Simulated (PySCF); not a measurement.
Electron correlation in Rn⁵³⁺ (radon, charge +53)

[Ar] 3d10 4s2 4p3, high-spin 4S determinant. Computed with PySCF 2.14 in an even-tempered Gaussian basis (17 s from 7.4 bohr⁻², ratio 2.5; 11 p from 9.7 bohr⁻², ratio 2.5; 8 d from 17 bohr⁻², ratio 2.5; 4 f from 46 bohr⁻², ratio 2.7; 4 g from 69 bohr⁻², ratio 2.7), with the non-relativistic Hamiltonian (point nucleus). Frozen: [Ne]; 23 electrons correlated; the 31 highest virtual orbitals of each spin left out.

MP2 pair energies summed by pair of shells (mhartree):

```json
{"pair": "3d-3d", "energy": "-406.86", "share (%)": "36.6"}
{"pair": "3p-3d", "energy": "-205.57", "share (%)": "18.5"}
{"pair": "4s-4p", "energy": "-115.28", "share (%)": "10.4"}
{"pair": "3d-4p", "energy": "-94.69", "share (%)": "8.5"}
{"pair": "3d-4s", "energy": "-56.42", "share (%)": "5.1"}
{"pair": "3p-3p", "energy": "-54.58", "share (%)": "4.9"}
{"pair": "3s-3d", "energy": "-41.71", "share (%)": "3.7"}
{"pair": "4p-4p", "energy": "-40.13", "share (%)": "3.6"}
{"pair": "3p-4p", "energy": "-27.52", "share (%)": "2.5"}
{"pair": "3s-3p", "energy": "-24.58", "share (%)": "2.2"}
{"pair": "3p-4s", "energy": "-20.11", "share (%)": "1.8"}
{"pair": "4s-4s", "energy": "-11.77", "share (%)": "1.1"}
{"pair": "3s-4p", "energy": "-5.85", "share (%)": "0.5"}
{"pair": "3s-3s", "energy": "-4.23", "share (%)": "0.4"}
{"pair": "3s-4s", "energy": "-3.72", "share (%)": "0.3"}
```

Total MP2 correlation energy: -1113.0 mhartree.

At this charge a non-relativistic calculation is a model, useful for the Z dependence of the correlation energy.

Spin-orbit coupling is strong in this species, so the high-spin LS determinant is a model state.
